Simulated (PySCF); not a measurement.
C4H9NSi. Atoms are numbered in the order given.

```xyz
15

C     -0.6955     1.4969     1.4119
C     -0.4329     0.4870     0.5864
Si    -1.2404    -0.6011    -0.7160
N      0.4099    -1.1291    -0.7185
C      0.8902    -0.2568     0.3580
C      2.0627     0.6288    -0.0301
H      0.0722     1.9214     2.0708
H     -1.6907     1.9478     1.4706
H     -1.7715     0.0264    -1.9696
H     -2.2899    -1.5710    -0.2577
H      0.9776    -1.8719    -1.0986
H      1.1597    -0.8293     1.2707
H      2.3430     1.2978     0.7986
H      2.9454     0.0190    -0.2816
H      1.8042     1.2422    -0.9065
```
Charge 0, spin multiplicity 1.

Geometry optimised at PBE0-D3(BJ)/def2-SVP. The structure was generated by enumeration; whether it is a known compound was not checked.

Method: PBE0/def2-TZVP (PySCF).

ESP charges are fitted to the potential on shells at 1.4 to 2.0 van der Waals radii. Atomic charges (e):

```csv
atom,meta-Löwdin,IAO,ESP fit,Mulliken,Löwdin
C1,-0.25,-0.31,-0.49,-0.31,(withheld)
C2,-0.21,-0.26,-0.19,-0.13,-0.24
Si3,0.71,0.89,0.59,0.34,0.26
N4,-0.60,-0.70,-0.86,-0.49,(withheld)
C5,0.04,0.01,0.58,0.18,-0.31
C6,-0.35,-0.43,-0.65,-0.39,-0.29
H7,0.12,0.14,0.20,0.12,(withheld)
H8,0.12,0.15,0.20,0.13,(withheld)
H9,-0.12,-0.15,-0.11,-0.04,-0.04
H10,-0.12,-0.16,-0.13,-0.04,-0.04
H11,0.23,0.26,0.39,0.21,(withheld)
H12,0.10,0.12,-0.02,0.08,0.14
H13,0.11,0.14,0.16,0.11,(withheld)
H14,0.11,0.14,0.15,0.11,(withheld)
H15,0.12,0.15,0.18,0.12,(withheld)
```

Question: What belongs in the gaps? (Estimate from the structure and the level; the computed values follow.)

Answer: 
- C1, Löwdin: -0.20
- N4, Löwdin: -0.05
- H7, Löwdin: 0.13
- H8, Löwdin: 0.13
- H11, Löwdin: 0.15
- H13, Löwdin: 0.12
- H14, Löwdin: 0.12
- H15, Löwdin: 0.13

Question: Give the Mayer and Wiberg (Löwdin basis) orders of the bonds. (An estimate is asked for; the answer gives what the named calculation found.)

Answer: 
| bond | Mayer | Wiberg |
|---|---|---|
| C1–C2 | 1.87 | 2.14 |
| C2–Si3 | 1.00 | 1.00 |
| Si3–N4 | 1.16 | 1.38 |
| C2–C5 | 0.90 | 1.08 |
| N4–C5 | 0.97 | 1.28 |
| C5–C6 | 0.98 | 1.26 |
| C1–H7 | 0.94 | 0.88 |
| C1–H8 | 0.95 | 0.89 |
| Si3–H9 | 0.92 | 0.94 |
| Si3–H10 | 0.92 | 0.93 |
| N4–H11 | 0.92 | 0.93 |
| C5–H12 | 0.94 | 0.81 |
| C6–H13 | 0.97 | 0.90 |
| C6–H14 | 0.97 | 0.90 |
| C6–H15 | 0.97 | 0.90 |
